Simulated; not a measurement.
All-electron atom: the iron ion Fe4+ in [Ne] 3s1 3p6 3d5 (not the ground configuration).

Calculated with a radial shooting solver on a logarithmic mesh with Libxc functionals: non-relativistic Kohn-Sham, exchange-only LDA, spin-polarised, spherical densities, point nucleus; open shells are filled with parallel spins first.

Energy parts (hartree):
| part | energy |
|---|---|
| total | -1252.23303 |
| kinetic | 1252.23303 |
| electron-nucleus | -2937.50437 |
| Hartree | 482.46069 |
| exchange | -49.42239 |

Orbitals (lengths in bohr, moments of r in powers of bohr):
| orbital | occ. | eigenvalue (hartree) | <r^2> | <1/r> | <r^4> |
|---|---|---|---|---|---|
| 1s up | 1 | -256.5021 | 0.004705 | 25.47 | 0.00005647 |
| 1s down | 1 | -256.4761 | 0.004705 | 25.47 | 0.00005646 |
| 2s up | 1 | -31.84728 | 0.08659 | 5.447 | 0.01305 |
| 2s down | 1 | -31.69230 | 0.08608 | 5.462 | 0.01288 |
| 2p up | 3 | -27.82470 | 0.06914 | 5.408 | 0.009702 |
| 2p down | 3 | -27.70185 | 0.06862 | 5.422 | 0.009534 |
| 3s up | 1 | -5.59475 | 0.7389 | 1.764 | 0.8650 |
| 3s down | 0 | -5.25213 | 0.7538 | 1.745 | 0.9080 |
| 3p up | 3 | -4.40158 | 0.8030 | 1.656 | 1.084 |
| 3p down | 3 | -4.06736 | 0.8276 | 1.633 | 1.167 |
| 3d up | 5 | -2.42949 | 1.003 | 1.401 | 2.077 |
| 3d down | 0 | -2.11300 | 1.105 | 1.360 | 2.612 |

The highest occupied level is 3d up at -66.110 eV. The configuration is held as typed, so some empty levels lie below it. Virial ratio -V/T = 2.00000. Summed over all electrons, <r^2> = 11.24 bohr^2, which gives a Langevin (diamagnetic) susceptibility term of -8.9 x 10^-6 cm^3/mol. The density falls to 0.001 e/bohr^3 at r = 2.52 bohr.

Time and hardware: the calculation behind this took 0.1 s on one thread (processor not recorded).
